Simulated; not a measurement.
Li2, charge +1, doublet, geometry from GFN2-xTB (such geometries of metal compounds can be far from the true shape) (a state made from the parent by changing its charge; the spin is typed, not shown lowest); CAM-B3LYP/6-31G*.

This input is right and runs as meant.

The program was given this input:
Input:
```yaml
crystal:
  periodic: [false, false, false]
  atoms:
    - {symbol: Li, position_ang: [-0.00000000, -0.00000000, -1.37032182]}
    - {symbol: Li, position_ang: [0.00000000, 0.00000000, 1.37032182]}
basis:
  gaussian:
    orbitals: 6-31G*
hamiltonian:
  xc: cam_b3lyp
total_charge: 1
magnetization: {spin_polarized: true, initial_magnetization: 1}
```

It converges to -14.77780 Eh.

Edit:
```diff
 crystal:
-  periodic: [false, false, false]
   atoms:
```

**Question.** Predict the outcome of the edited job.

**Answer.** periodic was left out. The program stops before any SCF cycle: `Error: YAML parse error: error: line 2 column 3: crystal: missing field 'lattice' (a structure is typed as 'lattice' and 'atoms', a molecule's as 'atoms' in Å alone, or read from a run's directory, 'checkpoint')`.

Edit:
Input:
```diff
   gaussian:
-    orbitals: 6-31G*
+  orbitals: 6-31G*
 hamiltonian:
```

**Question.** Predict the outcome of the edited job.

**Answer.** The block under gaussian lost its indent. The program stops before any SCF cycle: `Error: YAML parse error: error: line 7 column 11: 'gaussian:' is empty; name the basis at 'orbitals', or remove the key`.

Edit:
```diff
   atoms:
-    - {symbol: Li, position_ang: [-0.00000000, -0.00000000, -1.37032182]}
+    - {symbol: Li, position_ang: [0.00000000, 0.00000000, 0.54812873]}
```

**Question.** What does the program do after this edit?

**Answer.** Two atoms were placed far too close. The run ends without an error, but with the wrong result: -14.24046 Eh against -14.77780 Eh for the correct input (337.2 kcal/mol).

Edit:
```diff
 magnetization: {spin_polarized: true, initial_magnetization: 1}
+accuracy: tight
```

**Question.** What does the program do after this edit?

**Answer.** accuracy has a value that isn't offered. The program stops before any SCF cycle: `Error: YAML parse error: error: line 13 column 1: unknown variant 'tight', expected one of low, medium, high`.
